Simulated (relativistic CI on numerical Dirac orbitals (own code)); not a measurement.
## Pa⁷³⁺: computed level list

Calculated at this level of theory: Dirac-Coulomb-Breit CI, orbitals from a KLI potential per configuration, model QED, unscaled Slater integrals (own radial code, finite nucleus).

Configuration list (outside the closed core [Ne]): 3s²3p⁶, 3s²3p⁵3d, 3s3p⁶3d, 3s²3p⁵4s, 3s²3p⁵4p, 3s²3p⁵4d, 3s²3p⁵4f, 3s3p⁶4s, 3p⁶3d4p, 3s3p⁶4p, 3s3p⁶4d, 3s3p⁶4f, 3s²3p⁵5s, 3s²3p⁵5p, 3s²3p⁵5d, 3s²3p⁵5f, 3s²3p⁵5g, 3s3p⁶5s, 3s3p⁶5p, 3s²3p⁵6s, 3s²3p⁵6p, 3s3p⁶5d, 3p⁶3d², 3p⁵3d³, 3p⁵3d²4s, 3p⁵3d²4p, 3p⁵3d²4d, 3p⁵3d²4f, 3p⁶3d4s, 3p⁵3d4s², 3p⁵3d4s4p, 3p⁵3d4s4d, 3p⁵3d4s4f. Double excitations out of closed p, d and f shells are left out; levels of such configurations are missing from the list, as are those of other unlisted configurations, and high levels can miss mixing partners. These lack a partner that the ground configuration has and come out too high: 3s²3p⁵5s, 3s²3p⁵5p, 3s²3p⁵5d, 3s²3p⁵5f, 3s²3p⁵5g.

```tsv
No.	Configuration	Term	J	E (Ry)	%	Landé g	jj configuration (%)
1	3s²3p⁶	¹S	0	0.000	100		closed (100)
2	3s²3p⁵3d	³P°	0	22.900	100		3p3/2^3 3d3/2 (100)
3	3s²3p⁵3d	³P°	1	24.094	62	1.114	3p3/2^3 3d3/2 (99)
4	3s²3p⁵3d	³F°	3	24.291	54	1.047	3p3/2^3 3d3/2 (100)
5	3s²3p⁵3d	³D°	2	24.741	53	1.050	3p3/2^3 3d3/2 (100)
6	3s²3p⁵3d	³F°	4	38.627	100	1.230	3p3/2^3 3d5/2 (100)
7	3s²3p⁵3d	¹D°	2	39.202	47	1.191	3p3/2^3 3d5/2 (100)
8	3s²3p⁵3d	³D°	3	40.258	70	1.217	3p3/2^3 3d5/2 (100)
9	3s²3p⁵3d	¹P°	1	43.100	58	1.010	3p3/2^3 3d5/2 (98)
10	3s²3p⁵3d	³F°	2	94.213	74	0.745	3p1/2 3p3/2^4 3d3/2 (100)
11	3s²3p⁵3d	³D°	1	97.825	47	0.818	3p1/2 3p3/2^4 3d3/2 (100)
12	3s²3p⁵3d	³P°	2	109.439	46	1.265	3p1/2 3p3/2^4 3d5/2 (100)
13	3s²3p⁵3d	³F°	3	109.910	43	1.090	3p1/2 3p3/2^4 3d5/2 (100)
14	3s3p⁶3d	³D	1	116.921	100	0.480	3s 3d3/2 (100)
15	3s3p⁶3d	³D	2	117.630	66	1.087	3s 3d3/2 (100)
16	3s3p⁶3d	³D	3	131.932	100	1.313	3s 3d5/2 (100)
17	3s3p⁶3d	¹D	2	133.315	66	1.038	3s 3d5/2 (100)
18	3p⁶3d²	³F	2	235.422	70	0.764	3d3/2^2 (100)
19	3p⁶3d²	³P	0	237.901	65		3d3/2^2 (100)
20	3p⁶3d²	³F	3	250.052	100	1.063	3d3/2 3d5/2 (100)
21	3p⁶3d²	³P	2	251.114	50	1.153	3d3/2 3d5/2 (100)
22	3p⁶3d²	¹G	4	251.400	75	1.041	3d3/2 3d5/2 (100)
23	3p⁶3d²	³P	1	251.668	100	1.482	3d3/2 3d5/2 (100)
24	3p⁵3d³(2D)	³D°	2	258.723	28	1.064	3p3/2^3 3d3/2^3 (99)
25	3p⁵3d³(2D)	³P°	1	259.388	24	1.022	3p3/2^3 3d3/2^3 (98)
26	3p⁵3d³(2D)	³P°	0	259.660	50		3p3/2^3 3d3/2^3 (99)
27	3p⁵3d³(2D)	³F°	3	259.692	26	1.044	3p3/2^3 3d3/2^3 (99)
28	3p⁶3d²	³F	4	265.472	75	1.170	3d5/2^2 (100)
29	3p⁶3d²	¹D	2	266.423	48	1.189	3d5/2^2 (100)
30	3p⁶3d²	¹S	0	268.851	65		3d5/2^2 (100)
31	3p⁵3d³(4F)	⁵F°	3	272.416	38	1.246	3p3/2^3 3d3/2^2 3d5/2 (99)
32	3p⁵3d³(4F)	⁵G°	4	272.957	34	1.171	3p3/2^3 3d3/2^2 3d5/2 (99)
33	3p⁵3d³(4P)	⁵S°	2	273.139	23	1.403	3p3/2^3 3d3/2^2 3d5/2 (99)
34	3p⁵3d³(4F)	⁵D°	2	273.513	41	1.177	3p3/2^3 3d3/2^2 3d5/2 (98)
35	3p⁵3d³(4F)	⁵D°	1	273.619	40	0.979	3p3/2^3 3d3/2^2 3d5/2 (99)
36	3p⁵3d³(2G)	³H°	6	273.649	42	1.090	3p3/2^3 3d3/2^2 3d5/2 (100)
37	3p⁵3d³(2F)	³G°	5	273.711	34	1.122	3p3/2^3 3d3/2^2 3d5/2 (99)
38	3p⁵3d³(4F)	³G°	3	273.857	42	1.037	3p3/2^3 3d3/2^2 3d5/2 (99)
39	3p⁵3d³(4F)	⁵D°	0	273.867	41		3p3/2^3 3d3/2^2 3d5/2 (98)
40	3p⁵3d³(2G)	³F°	4	273.911	27	1.044	3p3/2^3 3d3/2^2 3d5/2 (99)
41	3p⁵3d³(4F)	³G°	4	274.508	37	1.077	3p3/2^3 3d3/2^2 3d5/2 (99)
42	3p⁵3d³(4P)	³D°	2	274.721	34	1.198	3p3/2^3 3d3/2^2 3d5/2 (99)
43	3p⁵3d³(2P)	³S°	1	274.822	32	1.624	3p3/2^3 3d3/2^2 3d5/2 (99)
44	3p⁵3d³(2G)	³G°	3	274.879	27	1.114	3p3/2^3 3d3/2^2 3d5/2 (98)
45	3p⁵3d³(2G)	¹H°	5	275.244	32	1.053	3p3/2^3 3d3/2^2 3d5/2 (99)
46	3p⁵3d³(2D)	³F°	4	276.628	45	1.200	3p3/2^3 3d3/2^2 3d5/2 (99)
47	3p⁵3d³(2D)	³P°	2	277.031	27	1.159	3p3/2^3 3d3/2^2 3d5/2 (99)
48	3p⁵3d³(4P)	³D°	1	277.769	45	0.727	3p3/2^3 3d3/2^2 3d5/2 (98)
49	3p⁵3d³(2H)	³G°	3	277.823	44	0.953	3p3/2^3 3d3/2^2 3d5/2 (98)
50	3p⁵3d³(2G)	³F°	2	278.035	47	0.861	3p3/2^3 3d3/2^2 3d5/2 (99)
51	3p⁵3d³(2D)	³D°	3	278.173	35	1.124	3p3/2^3 3d3/2^2 3d5/2 (99)
52	3p⁵3d³(2F)	³D°	1	280.676	37	0.977	3p3/2^3 3d3/2^2 3d5/2 (98)
53	3s²3p⁵4s	³P°	2	282.018	100	1.481	3p3/2^3 4s (100)
54	3s²3p⁵4s	¹P°	1	282.410	66	1.145	3p3/2^3 4s (100)
55	3p⁵3d³(4F)	⁵F°	4	287.245	34	1.236	3p3/2^3 3d3/2 3d5/2^2 (99)
56	3p⁵3d³(4F)	⁵G°	5	287.646	49	1.205	3p3/2^3 3d3/2 3d5/2^2 (99)
57	3p⁵3d³(2D)	³D°	2	287.961	31	1.165	3p3/2^3 3d3/2 3d5/2^2 (100)
58	3p⁵3d³(4F)	⁵G°	6	287.982	48	1.167	3p3/2^3 3d3/2 3d5/2^2 (99)
59	3p⁵3d³(2H)	³I°	7	288.604	100	1.123	3p3/2^3 3d3/2 3d5/2^2 (100)
60	3p⁵3d³(4F)	³G°	5	288.774	36	1.145	3p3/2^3 3d3/2 3d5/2^2 (99)
61	3p⁵3d³(2H)	³G°	3	288.793	24	1.143	3p3/2^3 3d3/2 3d5/2^2 (99)
62	3p⁵3d³(2D)	³F°	4	288.869	29	1.198	3p3/2^3 3d3/2 3d5/2^2 (99)
63	3p⁵3d³(2D)	³P°	1	288.900	60	1.478	3p3/2^3 3d3/2 3d5/2^2 (99)
64	3p⁵3d³(2P)	³D°	2	288.951	32	1.369	3p3/2^3 3d3/2 3d5/2^2 (99)
65	3p⁵3d³(2D)	³D°	3	289.460	40	1.264	3p3/2^3 3d3/2 3d5/2^2 (99)
66	3p⁵3d³(4F)	³F°	4	289.805	44	1.141	3p3/2^3 3d3/2 3d5/2^2 (99)
67	3p⁵3d³(2H)	³H°	6	289.860	70	1.098	3p3/2^3 3d3/2 3d5/2^2 (100)
68	3p⁵3d³(2F)	³F°	3	290.016	44	1.216	3p3/2^3 3d3/2 3d5/2^2 (99)
69	3p⁵3d³(2F)	³G°	5	290.045	67	1.121	3p3/2^3 3d3/2 3d5/2^2 (100)
70	3p⁵3d³(2F)	¹G°	4	290.101	35	1.128	3p3/2^3 3d3/2 3d5/2^2 (99)
```

Energies count from the lowest computed level; ° marks odd parity. Percentages are summed over parent terms; the parents shown are those of the largest component, closed shells are left out there. Filled j subshells are mostly left out of the jj labels.

The mean weight of the leading LS term, summed over parents, in these 70 levels is 53 %, and that of the leading jj configuration (from the same eigenvectors) 99 %, so jj coupling describes them better and the LS labels are nominal.

At this charge energies of transitions that change n are usually good to better than 1 %, and those within a shell (Δn = 0) to a few per cent.

LS names give the leading component of a level, which can be under half, so a name can repeat, a term be missing and a line seem to break the LS rules.

The calculation behind this took 4.6 s on one thread of Intel Xeon Platinum 8375C (Ice Lake). The host was shared with other jobs.
